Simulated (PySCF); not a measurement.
Below is a simulated gas-phase C 1s photoelectron spectrum of `BC/C(C)=C(\C)CC`.

Every computed line was given a Gaussian of 0.7 eV full width at half maximum and an area set by the number of equivalent atoms; the highest printed point is 100. The calculation used delta-SCF UKS SCAN, pcX-2 on the ionised atom, pcseg-1 elsewhere, spin-free X2C (PySCF 2.14.0).

(binding energy (eV), intensity): (288.7, 0), (288.8, 0), (288.9, 0), (289.0, 1), (289.1, 2), (289.2, 3), (289.3, 6), (289.4, 9), (289.5, 13), (289.6, 16), (289.7, 19), (289.8, 20), (289.9, 22), (290.0, 24), (290.1, 31), (290.2, 42), (290.3, 58), (290.4, 75), (290.5, 91), (290.6, 100), (290.7, 100), (290.8, 90), (290.9, 73), (291.0, 54), (291.1, 35), (291.2, 21), (291.3, 11), (291.4, 5), (291.5, 2), (291.6, 1), (291.7, 0), (291.8, 0)

Q: How many maxima does the curve show, and how many computed lines lie under it?

A: The curve has 1 maximum (at 290.6 eV). Under it lie 7 lines from 7 inequivalent carbon sites. At this width some lines have no maximum of their own.

Q: Decompose the envelope and assign each component. Numbering: `[BH2:1][CH2:2]/[C:3]([CH3:4])=[C:5](\[CH3:6])[CH2:7][CH3:8]`.

A: 
```
position (eV)  relative area  line  atoms                      environment
       289.75              1  C 1s     C2        sp3 carbon bound to boron
       290.48              1  C 1s     C5  fully substituted alkene carbon
       290.56              1  C 1s     C8                    methyl carbon
       290.68              1  C 1s     C6                   allylic carbon
       290.69              1  C 1s     C7                   allylic carbon
       290.71              1  C 1s     C4                   allylic carbon
       290.76              1  C 1s     C3  fully substituted alkene carbon
```

Q: What are the centre and the root-mean-square width of the whole band?

A: The area-weighted mean of the lines is 290.52 eV. Their own spread about it is 0.33 eV (rms) and each Gaussian has σ = 0.7/2.355 = 0.30 eV; the variances add, which gives 0.44 eV.

The listed C 1s values span 1.01 eV, from C2 (bonded to C, 2 H and B) to C3 (bonded to C (double bond) and 2 C). The widest gap between neighbouring values is 0.73 eV, between 289.75 and 290.48 eV. Summing the Pauling electronegativity differences to the bonded atoms, each weighted by its formal bond order, gives -1.21 for the lowest site and 0.00 for the highest; no listed site has a larger sum than the highest. The values 290.68, 290.69 and 290.71 eV lie too close for their order to be trusted.

The curve has no shake-up lines and no vibrational structure. One conformer (not necessarily the lowest) at the PBE0-D3(BJ)/def2-SVP geometry, without solvent, vibrations or thermal averaging.

The values belong to the conformer `[BH2:1][CH2:2]/[C:3]([CH3:4])=[C:5](\[CH3:6])[CH2:7][CH3:8]`: B1–C2–C3–C4 103°, C3–C5–C7–C8 -99°.

Timing: the PySCF run behind this (23 atoms in its input) took 4.3 min on one thread of Intel Xeon at 2.7 GHz, with a peak memory of 0.7 GiB. The host was shared with other jobs, which can slow a run.
